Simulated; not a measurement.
Relaxation of ZrBr3 (intended: SMILES [Br][Zr]([Br])[Br]; all coordinates scaled by 1.25). Method: PBE/def2-TZVP with def2 ECPs, unrestricted as run.

Input:
```yaml
crystal:
  periodic: [false, false, false]
  atoms:
    - { symbol: Zr, position_ang: [-0.4128, 0.4079, 0.8421] }
    - { symbol: Br, position_ang: [-2.104, -1.8381, -0.5344] }
    - { symbol: Br, position_ang: [0.136, 2.3757, -1.5286] }
    - { symbol: Br, position_ang: [2.3808, -0.9455, 1.2209] }
basis:
  gaussian: { orbitals: def2-TZVP }
hamiltonian:
  xc: pbe
magnetization:
  spin_polarized: true
  initial_magnetization: 1
relax:
  f_tol: 0.004
  max_steps: 150
  escape_saddle: false
```

Output:

```
[...]
integrals: 0.14 GiB planned
1449 factors; their error is unknown
mean field: 0.91 GiB planned
mean field evaluation 1: about -211384.7684 eV, gradient 2.2e1 eV
mean field evaluation 2: about -210923.7158 eV, gradient 2.5e2 eV
mean field evaluation 4: about -211141.1041 eV, gradient 2.1e2 eV
mean field evaluation 8: about -211389.4970 eV, gradient 2.2e-2 eV
mean field evaluation 16: about -211388.6191 eV, gradient 4.2e0 eV
mean field evaluation 32: about -211385.1276 eV, gradient 1.7e1 eV
mean field evaluation 64: about -211387.3286 eV, gradient 2.8e0 eV
mean field evaluation 96: about -211389.3414 eV, gradient 3.2e0 eV
mean field -211389.49706009 eV, -7768.4207320110 hartree, gradient 1.2e-5 eV, S^2 0.774556; 10 other end points of the search recorded, 0 dependent functions left out
the calculation of the forces begins
reference -211389.49710846 eV, -7768.4207337886 hartree; 59, 58 occupied and 125, 126 virtual orbitals, 1449 factors
relax step   1: F+E_penalty+E_count = -211389.49706009 eV  Δ(F+E_penalty+E_count) = +0.000e0 eV  max|allowed force component| = 3.413e0 eV/Å  Δτ_max = 0.0000 Å  (353 SCF iters, accepted)
these checks for a lower state are left out or cut short: starts, cluster_reference, orbital_swaps, neighbouring_geometries, increment
integrals: 0.14 GiB planned
1449 factors; their error is unknown
mean field: 0.92 GiB planned
mean field -211391.29430101 eV, -7768.4867793966 hartree, gradient 1.9e-5 eV, S^2 0.760071; 0 other end points of the search recorded, 0 dependent functions left out
the calculation of the forces begins
reference -211391.29434920 eV, -7768.4867811676 hartree; 59, 58 occupied and 125, 126 virtual orbitals, 1449 factors
relax step   2: F+E_penalty+E_count = -211391.29430101 eV  Δ(F+E_penalty+E_count) = -1.797e0 eV  max|allowed force component| = 2.966e0 eV/Å  Δτ_max = 0.1968 Å  (48 SCF iters, accepted)
these checks for a lower state are left out or cut short: starts, cluster_reference, orbital_swaps, neighbouring_geometries, increment
integrals: 0.14 GiB planned
1449 factors; their error is unknown
mean field: 0.97 GiB planned
mean field -211393.05338648 eV, -7768.5514245951 hartree, gradient 1.4e-5 eV, S^2 0.755121; 0 other end points of the search recorded, 0 dependent functions left out
the calculation of the forces begins
reference -211393.05343485 eV, -7768.5514263727 hartree; 59, 58 occupied and 125, 126 virtual orbitals, 1449 factors
relax step   3: F+E_penalty+E_count = -211393.05338648 eV  Δ(F+E_penalty+E_count) = -1.759e0 eV  max|allowed force component| = 1.915e0 eV/Å  Δτ_max = 0.1950 Å  (41 SCF iters, accepted)
these checks for a lower state are left out or cut short: starts, cluster_reference, orbital_swaps, neighbouring_geometries, increment
integrals: 0.14 GiB planned
1449 factors; their error is unknown
mean field: 0.99 GiB planned
mean field -211393.79607196 eV, -7768.5787177832 hartree, gradient 2.4e-5 eV, S^2 0.753360; 0 other end points of the search recorded, 0 dependent functions left out
the calculation of the forces begins
reference -211393.79612065 eV, -7768.5787195725 hartree; 59, 58 occupied and 125, 126 virtual orbitals, 1449 factors
relax step   4: F+E_penalty+E_count = -211393.79607196 eV  Δ(F+E_penalty+E_count) = -7.427e-1 eV  max|allowed force component| = 4.531e-1 eV/Å  Δτ_max = 0.1910 Å  (38 SCF iters, accepted)
these checks for a lower state are left out or cut short: starts, cluster_reference, orbital_swaps, neighbouring_geometries, increment
integrals: 0.14 GiB planned
1449 factors; their error is unknown
mean field: 0.98 GiB planned
mean field evaluation 128: about -211393.8925 eV, gradient 6.9e-2 eV
mean field -211393.89255380 eV, -7768.5822634253 hartree, gradient 1.3e-5 eV, S^2 0.753850; 0 other end points of the search recorded, 0 dependent functions left out
the calculation of the forces begins
reference -211393.89260220 eV, -7768.5822652039 hartree; 59, 58 occupied and 125, 126 virtual orbitals, 1449 factors
relax step   5: F+E_penalty+E_count = -211393.89255380 eV  Δ(F+E_penalty+E_count) = -9.648e-2 eV  max|allowed force component| = 1.132e-1 eV/Å  Δτ_max = 0.2000 Å  (38 SCF iters, accepted)
these checks for a lower state are left out or cut short: starts, cluster_reference, orbital_swaps, neighbouring_geometries, increment
integrals: 0.14 GiB planned
1449 factors; their error is unknown
mean field: 0.98 GiB planned
mean field -211393.91833597 eV, -7768.5832109025 hartree, gradient 1.2e-5 eV, S^2 0.754051; 0 other end points of the search recorded, 0 dependent functions left out
the calculation of the forces begins
reference -211393.91838423 eV, -7768.5832126762 hartree; 59, 58 occupied and 125, 126 virtual orbitals, 1449 factors
relax step   6: F+E_penalty+E_count = -211393.91833597 eV  Δ(F+E_penalty+E_count) = -2.578e-2 eV  max|allowed force component| = 2.407e-2 eV/Å  Δτ_max = 0.2000 Å  (36 SCF iters, accepted)
these checks for a lower state are left out or cut short: starts, cluster_reference, orbital_swaps, neighbouring_geometries, increment
integrals: 0.14 GiB planned
1449 factors; their error is unknown
mean field: 0.98 GiB planned
mean field -211393.91925049 eV, -7768.5832445105 hartree, gradient 1.5e-5 eV, S^2 0.754053; 0 other end points of the search recorded, 0 dependent functions left out
the calculation of the forces begins
reference -211393.91929876 eV, -7768.5832462847 hartree; 59, 58 occupied and 125, 126 virtual orbitals, 1449 factors
relax step   7: F+E_penalty+E_count = -211393.91925049 eV  Δ(F+E_penalty+E_count) = -9.145e-4 eV  max|allowed force component| = 3.407e-3 eV/Å  Δτ_max = 0.0415 Å  (32 SCF iters, accepted)
these checks for a lower state are left out or cut short: starts, cluster_reference, orbital_swaps, neighbouring_geometries, increment
integrals: 0.14 GiB planned
1449 factors; their error is unknown
mean field: 0.98 GiB planned
mean field -211393.91927046 eV, -7768.5832452446 hartree, gradient 1.0e-5 eV, S^2 0.754053; 0 other end points of the search recorded, 0 dependent functions left out
the calculation of the forces begins
reference -211393.91931874 eV, -7768.5832470188 hartree; 59, 58 occupied and 125, 126 virtual orbitals, 1449 factors
relax step   8: F+E_penalty+E_count = -211393.91927046 eV  Δ(F+E_penalty+E_count) = -1.998e-5 eV  max|allowed force component| = 8.734e-4 eV/Å  Δτ_max = 0.0069 Å  (32 SCF iters, accepted)
integrals: 0.14 GiB planned
1449 factors; their error is unknown
mean field: 0.98 GiB planned
mean field evaluation 160: about -211393.9603 eV, gradient 2.4e0 eV
mean field -211393.91927046 eV, -7768.5832452446 hartree, gradient 1.1e-5 eV, S^2 0.754053; 5 other end points of the search recorded, 0 dependent functions left out
the calculation of the forces begins
reference -211393.91931874 eV, -7768.5832470188 hartree; 59, 58 occupied and 125, 126 virtual orbitals, 1449 factors
Total energy: -211393.91931874 eV, -7768.5832470188 hartree
Atom 0 at     0.000029     0.000180     0.000185 Å, force    -0.000294    -0.000347    -0.000129 eV/Å
Atom 1 at    -1.970013    -1.503092    -0.219480 Å, force     0.000873     0.000705     0.000130 eV/Å
Atom 2 at    -0.005280     2.227252    -1.108575 Å, force     0.000092    -0.000746     0.000468 eV/Å
Atom 3 at     1.975264    -0.724340     1.327869 Å, force    -0.000672     0.000387    -0.000469 eV/Å
Dipole moment:    -0.000002     0.000085     0.000101 e Å
```

Vibrations at the relaxed geometry, end of the output:

```
these checks for a lower state are left out or cut short: stability, starts, cluster_reference, orbital_swaps, neighbouring_geometries, increment
integrals: 0.14 GiB planned
1449 factors; their error is unknown
mean field: 0.98 GiB planned
mean field -211393.91926054 eV, -7768.5832448800 hartree, gradient 1.2e-6 eV, S^2 0.754050; 0 other end points of the search recorded, 0 dependent functions left out
the calculation of the forces begins
reference -211393.91930882 eV, -7768.5832466543 hartree; 59, 58 occupied and 125, 126 virtual orbitals, 1449 factors
Total energy: -211393.91931876 eV, -7768.5832470196 hartree
Atom 0 at     0.000029     0.000179     0.000186 Å, force    -0.000303    -0.000331    -0.000136 eV/Å
Atom 1 at    -1.970013    -1.503092    -0.219480 Å, force     0.000874     0.000705     0.000129 eV/Å
Atom 2 at    -0.005280     2.227252    -1.108575 Å, force     0.000091    -0.000755     0.000470 eV/Å
Atom 3 at     1.975264    -0.724340     1.327870 Å, force    -0.000662     0.000382    -0.000464 eV/Å
Dipole moment:    -0.000003     0.000084     0.000102 e Å
Vibrations: 42.33 55.13 55.15 215.18 312.05 312.05 cm⁻¹, zero-point energy 0.061489 eV
```

Outcome: the intended bonds are there; minimum. Spin–orbit coupling is left out, which matters for heavy atoms. The multiplicity was held at 2; other spin states were not compared, and one may lie lower. <S²> = 0.75. Bonds are judged by distance (1.2 times the sum of covalent radii, 1.32 for bridging hydrogen, 1.5 where pieces are held stiffly; atoms across a flat four-ring of two O, N, S or halogen bridges, and doubly bridged s-block atoms, are not joined).
